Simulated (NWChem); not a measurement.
```tsv
	SMILES	formula	geometry optimised at
A	[F][Al]([Br])[Br]	AlBr2F	PBE0/def2-SVP
B	[OH][Zn][I]	ZnHOI	PBE0/def2-SVP
C	N[Se][SeH]	NH3Se2	PBE0/def2-SVP
D	[NH2][Cd][SeH]	CdNH3Se	PBE0/def2-SVP
```

Problem. Rank by vertical ionisation energy (ΔSCF), lowest first, as NWChem gives it at B3LYP/def2-SVP; def2 core potentials past Kr. Flexible species stand in one conformer each, which need not be the lowest.

Solution. D (8.60 eV), C (8.98 eV), B (9.71 eV), A (10.89 eV)
